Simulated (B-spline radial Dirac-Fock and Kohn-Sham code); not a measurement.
**Electron momentum distribution of No⁷⁹⁺: Compton profiles**

System: nobelium as No⁷⁹⁺, configuration [Ar] 3d5.

Model: the impulse approximation on relativistic Hartree-Fock (Dirac-Fock) wave functions, averaged over the configuration. Program: a B-spline atomic structure program. pz is in atomic units of momentum; subshell profiles are per electron, for a selection of subshells; open shells are spread over both j values by their weights.

```
 pz   J total   J 1s1/2   J 2p1/2   J 3p1/2   J 3d5/2
  0    0.5075   0.00624    0.0106    0.0275    0.0207
  1    0.5064   0.00624    0.0106    0.0275    0.0207
1.5    0.5050   0.00624    0.0106    0.0274    0.0207
2.1    0.5025   0.00624    0.0106    0.0274    0.0207
3.1    0.4965   0.00623    0.0106    0.0274    0.0207
4.6    0.4831   0.00621    0.0106    0.0272    0.0207
6.8    0.4542   0.00618    0.0106    0.0262    0.0206
9.9    0.3979   0.00612    0.0106    0.0232    0.0201
 15    0.2910   0.00597    0.0103    0.0149    0.0174
 21    0.1900   0.00572   0.00959   0.00623    0.0118
 31    0.1004   0.00518   0.00762   0.00134   0.00421
 46   0.04447   0.00424   0.00441   0.00104  0.000676
 67   0.01745   0.00297   0.00175  0.000562  6.19e-05
 99  0.006297   0.00162  0.000454  0.000152  3.27e-06
140  0.002416  0.000750  0.000113  3.66e-05    < 1e-6
```

J(0) = 0.5075. The 3p3/2 subshell gives the largest part, 24 %.

Mean momentum ⟨p⟩ by subshell (a.u.): 1s1/2 138, 2s1/2 49.2, 2p1/2 63.1, 2p3/2 47.1, 3s1/2 25.0, 3p1/2 29.5, 3p3/2 24.9, 3d3/2 29.6, 3d5/2 28.3.

Values without a named source are computed, but for edge energies of neutral atoms, which are taken from tables.
